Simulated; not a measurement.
Values are calculated unless marked as measured or tabulated.
Pr4+, 55 electrons, occupied as [Xe] 4f1.

Level of theory: scalar-relativistic Kohn-Sham, BLYP, spin-polarised, spherical densities, point nucleus; open shells are filled with parallel spins first (spin-orbit coupling, left out, can overturn this in heavy ions) (a radial shooting solver on a logarithmic mesh with Libxc functionals).

Energy parts (eV):
| part | energy |
|---|---|
| total | -251304.74 |
| kinetic | 266943.37 |
| electron-nucleus | -606938.86 |
| Hartree | 94534.89 |
| exchange-correlation | -5844.13 |

Orbitals (lengths in bohr, moments of r in powers of bohr; r(90%) holds 90 % of the orbital's charge):
| orbital | occ. | eigenvalue (eV) | <r^4> | r(90%) |
|---|---|---|---|---|
| 1s up | 1 | -41872.88 | 1.645e-06 | 0.0435 |
| 1s down | 1 | -41872.88 | 1.645e-06 | 0.0435 |
| 2s up | 1 | -6779.537 | 0.0002698 | 0.159 |
| 2s down | 1 | -6779.534 | 0.0002698 | 0.159 |
| 2p up | 3 | -6071.457 | 0.0001981 | 0.147 |
| 2p down | 3 | -6071.455 | 0.0001981 | 0.147 |
| 3s up | 1 | -1504.670 | 0.01087 | 0.400 |
| 3s down | 1 | -1504.355 | 0.01086 | 0.400 |
| 3p up | 3 | -1280.480 | 0.01136 | 0.405 |
| 3p down | 3 | -1280.166 | 0.01135 | 0.405 |
| 3d up | 5 | -965.5817 | 0.009362 | 0.387 |
| 3d down | 5 | -965.3373 | 0.009351 | 0.387 |
| 4s up | 1 | -340.2826 | 0.2720 | 0.889 |
| 4s down | 1 | -339.4043 | 0.2720 | 0.889 |
| 4p up | 3 | -266.6213 | 0.3540 | 0.951 |
| 4p down | 3 | -265.7437 | 0.3541 | 0.952 |
| 4d up | 5 | -161.1551 | 0.5689 | 1.07 |
| 4d down | 5 | -160.2874 | 0.5702 | 1.07 |
| 4f up | 1 | -48.7262 | 2.568 | 1.54 |
| 4f down | 0 | -47.9456 | 2.652 | 1.55 |
| 5s up | 1 | -80.9845 | 7.414 | 2.03 |
| 5s down | 1 | -80.5261 | 7.495 | 2.04 |
| 5p up | 3 | -61.2757 | 12.40 | 2.31 |
| 5p down | 3 | -60.9250 | 12.56 | 2.32 |
| 5d up | 0 | -35.8420 | 38.19 | 3.09 |
| 5d down | 0 | -35.6596 | 38.82 | 3.10 |
| 6s up | 0 | -30.3189 | 145.3 | 4.26 |
| 6s down | 0 | -30.2335 | 146.6 | 4.27 |
| 6p up | 0 | -24.6640 | 242.0 | 4.84 |
| 6p down | 0 | -24.5959 | 244.2 | 4.85 |

The highest occupied level is 4f up at -48.726 eV. The density falls to 0.001 e/bohr^3 at r = 3.28 bohr. For comparison, the ionisation energy in NIST's Atomic Spectra Database is 57.53 eV (semi-empirical). In exact Kohn-Sham theory the highest level is minus the ionisation energy, but local and semilocal functionals leave it too shallow, through self-interaction and a potential that decays too fast; potentials with the right tail come closer. Summed over all electrons, <r^2> = 34.37 bohr^2, which gives a Langevin (diamagnetic) susceptibility term of -27.2 x 10^-6 cm^3/mol. Spin moment in Bohr magnetons: 1.

Timing: the run behind this took 0.3 s of wall time on one thread (processor not recorded).
